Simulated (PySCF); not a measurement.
Someone meant to run BHANDHLYP/6-31G, TDA run with PySCF on C2H6BNO (SMILES C=CB(N)O), singlet, geometry from GFN2-xTB.

Input for PySCF:
```python
from pyscf import gto, scf, dft, tdscf

mol = gto.Mole()
mol.atom = '''
    B     0.205446    0.400760    0.183875
    C    -0.639793   -0.449080   -0.829762
    C    -0.841836   -1.755472   -0.721244
    H    -1.087509    0.067802   -1.672924
    H    -1.428103   -2.321492   -1.429916
    H    -0.417137   -2.309558    0.099331
    O     0.789733   -0.217345    1.244277
    H     1.289248    0.358857    1.821459
    N     0.342934    1.785795   -0.023714
    H     0.865629    2.399681    0.578035
    H    -0.077992    2.266416   -0.797550
'''
mol.basis = '6-31g'
mol.charge = 0
mol.spin = 0
mol.verbose = 4
mol.build()

mf = dft.RKS(mol)
mf.xc = 'bhandhlyp'
mf.kernel()
td = mf.TDA()
td.nstates = 5
td.max_cycle = 1
td.kernel()
td.analyze()
```

The log (banner, timings and long lists left out):

```
[7.73592154 8.43186593 8.52383963 9.17397919 9.17966501]

** Singlet excitation energies and oscillator strengths **
Excited State   1:      7.73592 eV    160.27 nm  f=0.0131
      17 -> 20        0.70656
Excited State   2:      8.43187 eV    147.04 nm  f=0.0026
      18 -> 21       -0.54513
      19 -> 21        0.44950
Excited State   3:      8.52384 eV    145.46 nm  f=0.4685
      18 -> 20        0.59371
      19 -> 20       -0.38362
Excited State   4:      9.17398 eV    135.15 nm  f=0.0605
      18 -> 20        0.11449
      18 -> 21       -0.42986
      19 -> 20        0.17711
      19 -> 21       -0.52006
Excited State   5:      9.17967 eV    135.06 nm  f=0.6235
      18 -> 20       -0.36629
      18 -> 21       -0.13353
      19 -> 20       -0.56688
      19 -> 21       -0.16311

** Transition electric dipole moments (AU) **
state          X           Y           Z        Dip. S.      Osc.
  1        -0.2150      0.0464      0.1443      0.0692      0.0131
  2         0.0915      0.0209     -0.0607      0.0125      0.0026
  3         0.2014      1.4772     -0.1443      2.2436      0.4685
  4        -0.1777     -0.4843     -0.0546      0.2691      0.0605
  5         0.4817      1.5748      0.2456      2.7722      0.6235

** Transition velocity dipole moments (imaginary part, AU) **
state          X           Y           Z        Dip. S.      Osc.
  1        -0.0669      0.0140      0.0449      0.0067      0.0157
  2         0.0336      0.0006     -0.0223      0.0016      0.0035
  3         0.0347      0.2758     -0.0305      0.0782      0.1665
  4        -0.0392     -0.0863     -0.0091      0.0091      0.0179
  5         0.0917      0.2845      0.0551      0.0924      0.1825

** Transition magnetic dipole moments (imaginary part, AU) **
state          X           Y           Z
  1         0.1594      0.6944      0.0156
  2         0.1832      0.1027      0.2536
  3        -0.1163      0.0196      0.0673
  4         0.2007      0.1438     -0.0846
  5        -0.4730      0.1568      0.3261
```

Q: Diagnose this run.

A: td.max_cycle is too small. The run doesn't converge: `TD-SCF states [0, 1, 2, 3, 4] not converged.`. Mend: leave the default.
```diff
 td.nstates = 5
-td.max_cycle = 1
 td.kernel()
```
The mended run converges to excitation energies of 7.56, 7.80, 8.21, 8.24 and 8.88 eV. The ground-state SCF energy, -234.52205 Eh, is converged and the same in both runs.
